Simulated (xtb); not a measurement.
H$_{4}$NSi, charge -1, singlet, from a rough starting geometry (a state made from the parent by changing its charge); xtb with GFN2-xTB.

Input for xtb:
```
$ xtb mol.xyz --gfn 2 --chrg -1 --opt vtight --json

# file mol.xyz
6

N      1.18136632    -0.57105794    -0.35512109
Si    -0.34006235     0.07080823    -0.04487111
H      1.99241301    -0.10449979     0.02301266
H     -0.87032729     0.00275937     1.50801552
H     -1.31580869    -0.85771325    -0.78037690
H     -0.66598960     1.50141689    -0.37000956
```

Output, abridged:

```
   ID    Z sym.   atoms
    1    7 N      1
    2   14 Si     2
    3    1 H      3-6

           -------------------------------------------------
          |                Calculation Setup                |
           -------------------------------------------------

           -------------------------------------------------
          |                 G F N 2 - x T B                 |
           -------------------------------------------------

          ...................................................
          :                      SETUP                      :
          :.................................................:
          :  # basis functions                  18          :
          :  # atomic orbitals                  17          :
          :  # shells                            9          :
          :  # electrons                        14          :
          :  max. iterations                   250          :
          :  Hamiltonian                  GFN2-xTB          :
          :  restarted?                      false          :
          :  GBSA solvation                  false          :
          :  PC potential                    false          :
          :  electronic temp.          300.0000000     K    :
          :  accuracy                    1.0000000          :
          :  -> integral cutoff          0.2500000E+02      :
          :  -> integral neglect         0.1000000E-07      :
          :  -> SCF convergence          0.1000000E-05 Eh   :
          :  -> wf. convergence          0.1000000E-03 e    :
          :  Broyden damping             0.4000000          :
          :  net charge                         -1          :
          :  unpaired electrons                  0          :
          ...................................................

 iter      E             dE          RMSdq      gap      omega  full diag
   1     -6.8589842 -0.685898E+01  0.769E+00    4.60       0.0  T
   2     -6.9054570 -0.464727E-01  0.558E+00    4.23       1.0  T
   3     -6.8989485  0.650842E-02  0.208E+00    5.54       1.0  T
   4     -6.9121819 -0.132333E-01  0.128E+00    4.82       1.0  T
   5     -6.9135838 -0.140194E-02  0.564E-01    4.93       1.0  T
   6     -6.9135236  0.602429E-04  0.273E-01    4.96       1.0  T
   7     -6.9136148 -0.912464E-04  0.121E-01    5.05       1.0  T
   8     -6.9136626 -0.477877E-04  0.404E-02    5.02       1.0  T
   9     -6.9136668 -0.419886E-05  0.871E-03    5.02       4.7  T
  10     -6.9136669 -0.120679E-06  0.363E-03    5.02      11.3  T
  11     -6.9136670 -0.364562E-07  0.552E-04    5.02      73.9  T
  12     -6.9136670 -0.595833E-09  0.268E-04    5.02     152.3  T

   *** convergence criteria satisfied after 12 iterations ***

         :::::::::::::::::::::::::::::::::::::::::::::::::::::
         ::                     SUMMARY                     ::
         :::::::::::::::::::::::::::::::::::::::::::::::::::::
         :: total energy              -6.858826030074 Eh    ::
         :: gradient norm              0.052124933677 Eh/a0 ::
         :: HOMO-LUMO gap              5.017028033783 eV    ::
         ::.................................................::
         :: SCC energy                -6.913666679546 Eh    ::
         :: -> isotropic ES            0.155425208427 Eh    ::
         :: -> anisotropic ES          0.014207974916 Eh    ::
         :: -> anisotropic XC          0.001451242971 Eh    ::
         :: -> dispersion             -0.004492956129 Eh    ::
         :: repulsion energy           0.054840649471 Eh    ::
         :: add. restraining           0.000000000000 Eh    ::
         :: total charge              -1.000000000000 e     ::
         :::::::::::::::::::::::::::::::::::::::::::::::::::::

      -----------------------------------------------------------
     |                   =====================                   |
     |                        A N C O P T                        |
[...]
 * total energy  :    -6.8588260 Eh     change       -0.1832552E-09 Eh
 * total energy  :    -6.8617027 Eh     change       -0.2876662E-02 Eh
 * total energy  :    -6.8624429 Eh     change       -0.7401747E-03 Eh
 * total energy  :    -6.8625734 Eh     change       -0.1305772E-03 Eh
 * total energy  :    -6.8627931 Eh     change       -0.2196477E-03 Eh
 * total energy  :    -6.8628391 Eh     change       -0.4601544E-04 Eh
 * total energy  :    -6.8628161 Eh     change        0.2299149E-04 Eh
 * total energy  :    -6.8628548 Eh     change       -0.3863698E-04 Eh
 * total energy  :    -6.8628579 Eh     change       -0.3125733E-05 Eh
 * total energy  :    -6.8628599 Eh     change       -0.2063767E-05 Eh
 * total energy  :    -6.8628600 Eh     change       -0.2170267E-07 Eh
   *** GEOMETRY OPTIMIZATION CONVERGED AFTER 11 ITERATIONS ***
         :: total energy              -6.862859963595 Eh    ::
[...]

           -------------------------------------------------
          |                Property Printout                |
           -------------------------------------------------

    * Orbital Energies and Occupations

         #    Occupation            Energy/Eh            Energy/eV
      -------------------------------------------------------------
         1        2.0000           -0.4361999             -11.8696
         2        2.0000           -0.2997679              -8.1571
         3        2.0000           -0.2135614              -5.8113
         4        2.0000           -0.1938027              -5.2736
         5        2.0000           -0.1862541              -5.0682
         6        2.0000           -0.1281514              -3.4872
         7        2.0000           -0.1020466              -2.7768 (HOMO)
         8                          0.1003997               2.7320 (LUMO)
         9                          0.1114319               3.0322
        10                          0.1217638               3.3134
        11                          0.2301634               6.2631
        12                          0.2356811               6.4132
        13                          0.3854386              10.4883
        14                          0.5769694              15.7001
        15                          0.8596583              23.3925
        16                          0.8739424              23.7812
        17                          0.9589237              26.0936
      -------------------------------------------------------------
                  HL-Gap            0.2024464 Eh            5.5088 eV
             Fermi-level           -0.0008234 Eh           -0.0224 eV

     #   Z          covCN         q      C6AA      α(0)
     1   7 N        1.681    -0.573    36.589     8.936
     2  14 Si       3.514     0.383   103.098    19.620
     3   1 H        0.863     0.033     2.563     2.508
     4   1 H        0.891    -0.284    19.955     6.991
     5   1 H        0.907    -0.275    18.684     6.762
     6   1 H        0.891    -0.284    19.962     6.992

 Mol. C6AA /au·bohr⁶  :        951.908359
 Mol. C8AA /au·bohr⁸  :      27118.114552
 Mol. α(0) /au        :         51.808240

Wiberg/Mayer (AO) data.
largest (>0.10) Wiberg bond orders for each atom

 ---------------------------------------------------------------------------
     #   Z sym  total        # sym  WBO       # sym  WBO       # sym  WBO
 ---------------------------------------------------------------------------
     1   7 N    2.891 --     2 Si   1.808     3 H    0.978
     2  14 Si   4.304 --     1 N    1.808     5 H    0.835     4 H    0.821
                             6 H    0.821
     3   1 H    0.999 --     1 N    0.978
     4   1 H    0.920 --     2 Si   0.821
     5   1 H    0.924 --     2 Si   0.835
     6   1 H    0.920 --     2 Si   0.821
 ---------------------------------------------------------------------------

Topologies differ in total number of bonds
Writing topology from bond orders to xtbtopo.mol

molecular dipole:
                 x           y           z       tot (Debye)
 q only:        0.123       0.251       0.227
   full:       -0.280       0.608       0.484       2.100
molecular quadrupole (traceless):
                xx          xy          yy          xz          yz          zz
 q only:       -1.934       2.021       0.664       1.341      -0.744       1.270
  q+dip:       -0.801       2.600       0.006       1.927      -0.974       0.796
   full:       -1.504       3.894       0.221       2.873      -1.151       1.283

optimized geometry written to: xtbopt.xyz

           -------------------------------------------------
          | TOTAL ENERGY               -6.862859963595 Eh   |
          | GRADIENT NORM               0.000064024678 Eh/α |
          | HOMO-LUMO GAP               5.508846208179 eV   |
           -------------------------------------------------

normal termination of xtb
```
